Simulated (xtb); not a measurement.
xtb input (GFN2-xTB):

```bash
xtb mol.xyz --gfn 2 --sp --chrg 0 --uhf 2
```
mol.xyz:
```
2

Sb    -0.00000000    -0.00000000    -0.03312522
H      0.00000000     0.00000000     1.68938604
```

Output:

```
-----------------------------------------------------------
     |                   =====================                   |
     |                           x T B                           |
     |                   =====================                   |
     |                         S. Grimme                         |
     |          Mulliken Center for Theoretical Chemistry        |
     |                    University of Bonn                     |
      -----------------------------------------------------------

   xtb is free software: you can redistribute it and/or modify it under
   the terms of the GNU Lesser General Public License as published by
   the Free Software Foundation, either version 3 of the License, or
   (at your option) any later version.

   xtb is distributed in the hope that it will be useful,
   but WITHOUT ANY WARRANTY; without even the implied warranty of
   MERCHANTABILITY or FITNESS FOR A PARTICULAR PURPOSE.  See the
   GNU Lesser General Public License for more details.

   Cite this work as:
   * C. Bannwarth, E. Caldeweyher, S. Ehlert, A. Hansen, P. Pracht,
     J. Seibert, S. Spicher, S. Grimme, WIREs Comput. Mol. Sci., 2020, 11,
     e01493. DOI: 10.1002/wcms.1493

   for GFN2-xTB:
   * C. Bannwarth, S. Ehlert and S. Grimme., J. Chem. Theory Comput., 2019,
     15, 1652-1671. DOI: 10.1021/acs.jctc.8b01176
   for GFN1-xTB:
   * S. Grimme, C. Bannwarth, P. Shushkov, J. Chem. Theory Comput., 2017,
     13, 1989-2009. DOI: 10.1021/acs.jctc.7b00118
   for GFN0-xTB:
   * P. Pracht, E. Caldeweyher, S. Ehlert, S. Grimme, ChemRxiv, 2019, preprint.
     DOI: 10.26434/chemrxiv.8326202.v1
   for GFN-FF:
   * S. Spicher and S. Grimme, Angew. Chem. Int. Ed., 2020, 59, 15665-15673.
     DOI: 10.1002/anie.202004239

   for ALPB and GBSA implicit solvation:
   * S. Ehlert, M. Stahn, S. Spicher, S. Grimme, J. Chem. Theory Comput.,
     2021, 17, 4250-4261. DOI: 10.1021/acs.jctc.1c00471

   for ddCOSMO and CPCM-X implicit solvation:
   * M. Stahn, S. Ehlert, S. Grimme, J. Phys. Chem. A,
     2023, XX, XXXX-XXXX. DOI: 10.1021/acs.jpca.3c04382

   for DFT-D4:
   * E. Caldeweyher, C. Bannwarth and S. Grimme, J. Chem. Phys., 2017,
     147, 034112. DOI: 10.1063/1.4993215
   * E. Caldeweyher, S. Ehlert, A. Hansen, H. Neugebauer, S. Spicher,
     C. Bannwarth and S. Grimme, J. Chem. Phys., 2019, 150, 154122.
     DOI: 10.1063/1.5090222
   * E. Caldeweyher, J.-M. Mewes, S. Ehlert and S. Grimme, Phys. Chem. Chem. Phys.
     2020, 22, 8499-8512. DOI: 10.1039/D0CP00502A

   for sTDA-xTB:
   * S. Grimme and C. Bannwarth, J. Chem. Phys., 2016, 145, 054103.
     DOI: 10.1063/1.4959605

   in the mass-spec context:
   * V. Asgeirsson, C. Bauer and S. Grimme, Chem. Sci., 2017, 8, 4879.
     DOI: 10.1039/c7sc00601b
   * J. Koopman and S. Grimme, ACS Omega 2019, 4, 12, 15120-15133.
     DOI: 10.1021/acsomega.9b02011

   for metadynamics refer to:
   * S. Grimme, J. Chem. Theory Comput., 2019, 155, 2847-2862
     DOI: 10.1021/acs.jctc.9b00143

   for SPH calculations refer to:
   * S. Spicher and S. Grimme, J. Chem. Theory Comput., 2021, 17, 1701-1714
     DOI: 10.1021/acs.jctc.0c01306

   for ONIOM refer to:
   * C. Plett, A. Katbashev, S. Ehlert, S. Grimme, M. Bursch,
     Phys. Chem. Chem. Phys., 2023, 25, 17860-17868. DOI: 10.1039/D3CP02178E

   for DIPRO refer to:
   * J. Kohn, N. Gildemeister, S. Grimme, D. Fazzi, A. Hansen,
     J. Chem. Phys., 2023, just accepted.

   for PTB refer to:
   * S. Grimme, M. Mueller, A. Hansen, J. Chem. Phys., 2023, 158, 124111.
     DOI: 10.1063/5.0137838

   with help from (in alphabetical order)
   P. Atkinson, C. Bannwarth, F. Bohle, G. Brandenburg, E. Caldeweyher
   M. Checinski, S. Dohm, S. Ehlert, S. Ehrlich, I. Gerasimov, C. Hölzer
   A. Katbashev, J. Kohn, J. Koopman, C. Lavigne, S. Lehtola, F. März, M. Müller,
   F. Musil, H. Neugebauer, J. Pisarek, C. Plett, P. Pracht, F. Pultar,
   J. Seibert, P. Shushkov, S. Spicher, M. Stahn, M. Steiner, T. Strunk,
   J. Stückrath, T. Rose, and J. Unsleber

   ID    Z sym.   atoms
    1   51 Sb     1
    2    1 H      2

           -------------------------------------------------
          |                Calculation Setup                |
           -------------------------------------------------

           -------------------------------------------------
          |                 G F N 2 - x T B                 |
           -------------------------------------------------

        Reference                      10.1021/acs.jctc.8b01176
      * Hamiltonian:
        H0-scaling (s, p, d)           1.850000    2.230000    2.230000
        zeta-weighting                 0.500000
      * Dispersion:
        s8                             2.700000
        a1                             0.520000
        a2                             5.000000
        s9                             5.000000
      * Repulsion:
        kExp                           1.500000    1.000000
        rExp                           1.000000
      * Coulomb:
        alpha                          2.000000
        third order                    shell-resolved
        anisotropic                    true
        a3                             3.000000
        a5                             4.000000
        cn-shift                       1.200000
        cn-exp                         4.000000
        max-rad                        5.000000

          ...................................................
          :                      SETUP                      :
          :.................................................:
          :  # basis functions                  11          :
          :  # atomic orbitals                  10          :
          :  # shells                            4          :
          :  # electrons                         6          :
          :  max. iterations                   250          :
          :  Hamiltonian                  GFN2-xTB          :
          :  restarted?                      false          :
          :  GBSA solvation                  false          :
          :  PC potential                    false          :
          :  electronic temp.          300.0000000     K    :
          :  accuracy                    1.0000000          :
          :  -> integral cutoff          0.2500000E+02      :
          :  -> integral neglect         0.1000000E-07      :
          :  -> SCF convergence          0.1000000E-05 Eh   :
          :  -> wf. convergence          0.1000000E-03 e    :
          :  Broyden damping             0.4000000          :
          :  net charge                          0          :
          :  unpaired electrons                  2          :
          ...................................................

 iter      E             dE          RMSdq      gap      omega  full diag
   1     -2.6672183 -0.266722E+01  0.327E+00    3.55       0.0  T
   2     -2.6738632 -0.664486E-02  0.422E+00    3.71       1.0  T
   3     -2.6740207 -0.157557E-03  0.397E+00    3.72       1.0  T
   4     -2.6742557 -0.234950E-03  0.483E-02    3.67       1.5  T
   5     -2.6742558 -0.118780E-06  0.171E-02    3.67       4.1  T
   6     -2.6742558 -0.903783E-08  0.480E-04    3.67     147.2  T
   7     -2.6742558 -0.488174E-10  0.376E-04    3.67     188.0  T

   *** convergence criteria satisfied after 7 iterations ***

         #    Occupation            Energy/Eh            Energy/eV
      -------------------------------------------------------------
         1        2.0000           -0.7271039             -19.7855
         2        2.0000           -0.3896585             -10.6031
         3        1.0000           -0.2911020              -7.9213
         4        1.0000           -0.2911020              -7.9213 (HOMO)
         5                         -0.1562528              -4.2519 (LUMO)
         6                          0.0037281               0.1014
         7                          0.0037281               0.1014
         8                          0.0047686               0.1298
         9                          0.0047686               0.1298
        10                          0.4180993              11.3771
      -------------------------------------------------------------
                  HL-Gap            0.1348492 Eh            3.6694 eV
             Fermi-level           -0.2820288 Eh           -7.6744 eV

 transition dipole moment (au) for excitation:           3           4
     X       Y       Z
  -0.0000   0.0000  -0.0000  total (au/Debye):    0.000   0.000
 dE (eV)             :    0.000
 oscillator strength :  0.45431E-48

 SCC (total)                   0 d,  0 h,  0 min,  0.002 sec
 SCC setup                      ...        0 min,  0.000 sec (  6.969%)
 Dispersion                     ...        0 min,  0.000 sec (  1.917%)
 classical contributions        ...        0 min,  0.000 sec (  1.298%)
 integral evaluation            ...        0 min,  0.000 sec (  9.973%)
 iterations                     ...        0 min,  0.001 sec ( 55.560%)
 molecular gradient             ...        0 min,  0.000 sec (  6.875%)
 printout                       ...        0 min,  0.000 sec ( 16.789%)

         :::::::::::::::::::::::::::::::::::::::::::::::::::::
         ::                     SUMMARY                     ::
         :::::::::::::::::::::::::::::::::::::::::::::::::::::
         :: total energy              -2.671764135497 Eh    ::
         :: gradient norm              0.007704210976 Eh/a0 ::
         :: HOMO-LUMO gap              3.669433918328 eV    ::
         ::.................................................::
         :: SCC energy                -2.674255789237 Eh    ::
         :: -> isotropic ES            0.002829407986 Eh    ::
         :: -> anisotropic ES          0.000267427983 Eh    ::
         :: -> anisotropic XC          0.000588628226 Eh    ::
         :: -> dispersion             -0.000447086030 Eh    ::
         :: repulsion energy           0.002491653740 Eh    ::
         :: add. restraining           0.000000000000 Eh    ::
         :: total charge               0.000000000000 e     ::
         :::::::::::::::::::::::::::::::::::::::::::::::::::::

           -------------------------------------------------
          |                Property Printout                |
           -------------------------------------------------

    * Orbital Energies and Occupations

         #    Occupation            Energy/Eh            Energy/eV
      -------------------------------------------------------------
         1        2.0000           -0.7271039             -19.7855
         2        2.0000           -0.3896585             -10.6031
         3        1.0000           -0.2911020              -7.9213
         4        1.0000           -0.2911020              -7.9213 (HOMO)
         5                         -0.1562528              -4.2519 (LUMO)
         6                          0.0037281               0.1014
         7                          0.0037281               0.1014
         8                          0.0047686               0.1298
         9                          0.0047686               0.1298
        10                          0.4180993              11.3771
      -------------------------------------------------------------
                  HL-Gap            0.1348492 Eh            3.6694 eV
             Fermi-level           -0.2820288 Eh           -7.6744 eV

     #   Z          covCN         q      C6AA      α(0)
     1  51 Sb       0.933     0.120   446.178    42.108
     2   1 H        0.933    -0.120     6.304     3.926

 Mol. C6AA /au·bohr⁶  :        556.327583
 Mol. C8AA /au·bohr⁸  :      51697.216851
 Mol. α(0) /au        :         46.034128

Wiberg/Mayer (AO) data.
largest (>0.10) Wiberg bond orders for each atom

 ---------------------------------------------------------------------------
Note: The following floating-point exceptions are signalling: IEEE_DENORMAL
normal termination of xtb
     #   Z sym  total        # sym  WBO       # sym  WBO       # sym  WBO
 ---------------------------------------------------------------------------
     1  51 Sb   0.986 --     2 H    0.986
     2   1 H    0.986 --     1 Sb   0.986
 ---------------------------------------------------------------------------

Topologies differ in total number of bonds
Writing topology from bond orders to xtbtopo.mol

molecular dipole:
                 x           y           z       tot (Debye)
 q only:        0.000       0.000      -0.390
   full:       -0.000       0.000      -0.301       0.765
molecular quadrupole (traceless):
                xx          xy          yy          xz          yz          zz
 q only:        0.610       0.000       0.610       0.000       0.000      -1.220
  q+dip:        0.246       0.000       0.246      -0.000       0.000      -0.491
   full:        0.526       0.000       0.526      -0.000       0.000      -1.052

           -------------------------------------------------
          | TOTAL ENERGY               -2.671764135497 Eh   |
          | GRADIENT NORM               0.007704210976 Eh/α |
          | HOMO-LUMO GAP               3.669433918328 eV   |
           -------------------------------------------------

------------------------------------------------------------------------
------------------------------------------------------------------------
 total:
 SCF:
```
